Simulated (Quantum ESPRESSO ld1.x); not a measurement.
Isoelectronic series with 84 electrons, each ion in its NIST ground configuration. All-electron calculation, non-relativistic Kohn-Sham, PBEsol, spin-unpolarised, spherical densities, point nucleus. Program: ld1.x of Quantum ESPRESSO 7.5. Total energies (hartree) and orbital eigenvalues (eV) (* marks an orbital that is empty in some or all of the ions):

| ion | configuration | E (hartree) | 6p* | 6s |
|---|---|---|---|---|
| Po | [Hg] 6p4 | -20675.544 | -5.7915 | -13.2399 |
| At+ | [Hg] 6p4 | -21265.516 | -14.4841 | -23.1957 |
| Rn2+ | [Hg] 6p4 | -21864.580 | -24.7300 | -34.6750 |
| Fr3+ | [Hg] 6p4 | -22472.707 | -36.2950 | -47.4456 |
| Ra4+ | [Hg] 6p4 | -23089.877 | -49.0493 | -61.3828 |
| Ac5+ | [Hg] 6p4 | -23716.071 | -62.9098 | -76.4073 |
| Th6+ | [Hg] 6p4 | -24351.278 | -77.8183 | -92.4644 |
| Pa7+ | [Hg] 6p4 | -24995.485 | -93.7318 | -109.514 |
| U8+ | [Hg] 6p4 | -25648.684 | -110.617 | -127.524 |
| Np9+ | [Hg] 5f1 6p3 | -26311.006 | -126.452 | -144.233 |
| Pu10+ | [Hg] 5f2 6p2 | -26982.625 | -142.880 | -161.535 |
| Am11+ | [Hg] 5f2 6p2 | -27663.177 | -162.234 | -181.992 |
| Cm12+ | [Hg] 5f2 6p2 | -28352.724 | -182.493 | -203.350 |
| Bk13+ | [Hg] 5f2 6p2 | -29051.263 | -203.643 | -225.594 |
| Cf14+ | [Hg] 5f3 6p1 | -29759.885 | -222.852 | -245.672 |
| Es15+ | [Hg] 5f4 | -30477.920 | -242.583 | -266.276 |

Run times: 16 timed runs behind this took 0.74 to 1.4 s of wall time each (median 1.2 s), on one thread (processor not recorded).
